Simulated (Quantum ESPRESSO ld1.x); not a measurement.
Problem. All-electron atom: Np14+ in [Xe] 4f14 5d10 6s1. All-electron calculation, Dirac Kohn-Sham, LDA (Slater exchange, Perdew-Zunger correlation), spin-unpolarised, spherical densities, point nucleus. Program: ld1.x of Quantum ESPRESSO 7.5.

Spin-orbit splittings of the eigenvalues, e(l+1/2) - e(l-1/2), with zeta = 2 splitting/(2l+1) and mean radii in bohr:

| shell | occ. | splitting (eV) | zeta (eV) | <r> j=l-1/2 | <r> j=l+1/2 |
|---|---|---|---|---|---|
| 2p | 6 | 4038 | 2692 | 0.04495 | 0.05532 |
| 3p | 6 | 933.2 | 622.1 | 0.1359 | 0.1546 |
| 3d | 10 | 188.2 | 75.28 | 0.1332 | 0.1387 |
| 4p | 6 | 245.4 | 163.6 | 0.3124 | 0.3492 |
| 4d | 10 | 45.03 | 18.01 | 0.3452 | 0.3562 |
| 4f | 14 | 11.89 | 3.397 | 0.3436 | 0.3489 |
| 5p | 6 | 61.35 | 40.90 | 0.6697 | 0.7427 |
| 5d | 10 | ? | ? | 0.8102 | 0.8325 |
| 6p | 0 | 18.32 | 12.22 | 1.310 | 1.419 |

Estimate the 5d splitting.

Solution. 9.725 eV (zeta = 3.890 eV).

Timing: the calculation behind this took 1.1 s of wall time on one thread (processor not recorded).
